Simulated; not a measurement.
Two isomers of C2H10BNSi: A = `BCN[SiH2]C`, B = `CB(C)[SiH2]N`.

Isolated molecules relaxed with PBE0-D4/def2-TZVP; ΔE leaves out vibrations. CBS: MP2 limit from def2 TZ/QZ plus the TZ coupled-cluster correction, frozen cores. Functionals use def2-TZVPP. B3LYP here is the variant with VWN-RPA as its local correlation; programs differ in this. One conformer a species, not always the lowest.

(1) Which isomer does CCSD(T)/CBS put lower? Give the gap. (Estimate.)

(2) Give E(B) − E(A) in kcal/mol with B2PLYP, PBE0-D4, HF/def2-TZVPP, CCSD/def2-TZVPP, B3LYP-D4, B3LYP, CCSD(T)/def2-TZVPP. (An estimate is asked.)

Largest T1 diagnostic: 0.011.

## Answers

(1) The calculation gave: B, by 15.3 kcal/mol.

(2) Computed: B2PLYP -14.6, PBE0-D4 -16.7, HF/def2-TZVPP -11.5, CCSD/def2-TZVPP -14.7, B3LYP-D4 -14.8, B3LYP -14.8, CCSD(T)/def2-TZVPP -15.1. None reverses the order clearly.

In def2-TZVPP, CCSD(T) changes the Hartree–Fock value by −3.6 kcal/mol (the triples alone add −0.4 kcal/mol) and MP2 changes it by −3.0 kcal/mol. From PBE to PBE0 (25 % exact exchange), in def2-TZVPP and without D4, E(B) − E(A) moves by +0.8 kcal/mol.

Wall times of runs on species here (15 atoms): PBE0-D4/def2-TZVPP single point (2 runs), 3.8 to 3.9 s each; CCSD(T)/def2-TZVPP single point (2 runs), 7.3 to 18 min each. They ran on 4 threads of Arm Neoverse V1 (where recorded). Some hosts were shared, and the program was a development build.
